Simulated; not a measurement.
`[BH2][SbH][SiH3]` + `NC/N=C/[SiH3]` → `[SiH3][SbH][SiH3]` + `B/C=N/CN`  (redistribution)

Computed with an electronic-structure code on PBE0-D4/def2-TZVP structures; ΔE is electronic, products minus reactants. CBS: MP2 limit from def2 TZ/QZ plus the TZ coupled-cluster correction, frozen cores. Double bonds are as drawn, so ΔE can hold a change between cis and trans. DFT in def2-TZVPP. Elements past krypton have def2 core potentials. For Sb outer-core shells are correlated without core-valence functions, which leaves a few kJ/mol of doubt a bond. Each species was taken in one conformer, which may not be the lowest.

`[BH2][SbH][SiH3]`:

Z-matrix (Å, degrees):
```
Si
Sb 1 2.564
H 1 1.486 2 108.9
H 1 1.486 2 107.0 3 -118.2
H 1 1.486 2 113.7 3 121.3
B 2 2.199 1 89.7 3 -166.3
H 2 1.705 1 95.6 3 -69.7
H 6 1.193 2 121.6 1 123.3
H 6 1.195 2 118.2 1 -60.5
```

`NC/N=C/[SiH3]`:

```xyz
13

N     1.291    0.210    2.113
C    -0.041    0.120    1.551
N     0.068   -0.369    0.199
C    -0.493    0.283   -0.729
Si   -0.399   -0.329   -2.507
H     1.744   -0.695    2.043
H     1.243    0.457    3.093
H    -0.512    1.114    1.596
H    -0.701   -0.590    2.077
H    -1.037    1.219   -0.503
H     0.201    0.733   -3.358
H    -1.776   -0.587   -3.007
H     0.412   -1.566   -2.569
```

`[SiH3][SbH][SiH3]`:

```xyz
10

Si   -0.002   -0.679    1.702
Sb    1.578    0.527    0.074
Si   -0.157    0.278   -1.805
H    -1.401   -0.184    1.608
H     0.484   -0.497    3.095
H     0.018   -2.130    1.377
H     0.935    2.048    0.517
H    -1.529    0.637   -1.361
H     0.225    1.142   -2.953
H    -0.151   -1.140   -2.254
```

`B/C=N/CN`:

Z-matrix (Å, degrees):
```
C
N 1 1.441
N 1 1.446 2 117.2
H 1 1.099 2 113.4 3 -122.2
H 1 1.095 2 109.6 3 120.4
H 2 1.009 1 113.0 3 94.7
H 2 1.008 1 112.5 3 -141.5
C 3 1.278 1 119.9 2 1.6
B 8 1.553 3 118.2 1 176.5
H 8 1.098 3 119.0 1 0.3
H 9 1.194 8 119.4 3 14.4
H 9 1.198 8 120.4 3 -164.9
```

```tsv
level	ΔE (eV)
B2PLYP	-0.45
PBE0	-0.52
```

(1) What does CCSD(T)/CBS give? (Best estimate.)

Largest T1 diagnostic among the species: 0.015.

## Answers

(1) The program gave: -0.44 eV. The listed levels differ from it by -0.01, -0.08 eV.

CCSD(T)/CBS has its own doubt, a few kJ/mol and more with outer-core shells, so smaller differences from it don't rank the levels.

Wall times of runs on species here (9 to 13 atoms): PBE0-D4/def2-TZVPP single point (4 runs), 3 to 3.8 s each; PBE0-D4/def2-TZVP relaxation (4 runs), 19 to 68 s each; CCSD(T)/def2-TZVPP single point (4 runs), 1.8 to 3.6 min each; PBE0-D4/def2-TZVP vibrational analysis (2 runs), 2.1 to 2.6 min each. They ran on 2 to 4 threads of Arm Neoverse V1. The hosts were shared, so the times are rough. The program was a development build.
